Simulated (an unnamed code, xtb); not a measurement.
PBE-D3(BJ) against CCSD(T) for [TeH3]−, multiplicity 1. Each level is taken at its own relaxed geometries (xtb for GFN1-xTB; the unnamed code for the rest; where no basis is named, def2-TZVPD with def2 ECPs; correlated levels with the program's default frozen cores; DFT functionals carry a dispersion term only where D3 is named).

The structure compared is the lowest at CCSD(T) among those that both levels reach and that pass the checks made (modes over 15 cm⁻¹, clear bonding, no singlet with degenerate open orbitals and, where defined, T1 under 0.022 for singlets or 0.03 for open shells and <S²> within 0.1 of the pure value). Its geometry at CCSD(T):

```xyz
4

Te    -0.5454     0.0000     0.0000
H     -0.2797     0.0000     1.9325
H     -0.2797     0.0000    -1.9325
H      1.1047     0.0000     0.0000
```
Charge -1, spin multiplicity 1.

```csv
quantity,GFN1-xTB,HF,PBE-D3(BJ),PBE0-D3(BJ),MP2,CCSD(T),PBE-D3(BJ) − CCSD(T)
shortest Te–H bond (Å),1.672,1.640,1.671,1.656,1.638,1.650,+0.021
longest Te–H bond (Å),1.958,1.932,1.976,1.946,1.927,1.951,+0.026
highest mode (cm⁻¹),2001,2244,2034,2118,2210,2130,-96
harmonic zero-point energy (kcal/mol),10.57,10.00,9.12,9.61,9.88,9.47,-0.35
```

The ab initio and DFT runs are restricted. Only some starts were tried; other isomers or loose complexes may lie lower. Modes are matched by rank, not by symmetry. 

CCSD(T) is a level with limits of its own, so these are differences from it and not errors. Differences are taken before rounding.
CCSD(T): Frozen orbitals beyond the core potentials: 4.
Bonds are judged by distance (1.2 times the sum of covalent radii, 1.32 for bridging hydrogen, 1.5 where pieces are held stiffly; atoms across a flat four-ring of two O, N, S or halogen bridges, and doubly bridged s-block atoms, are not joined).
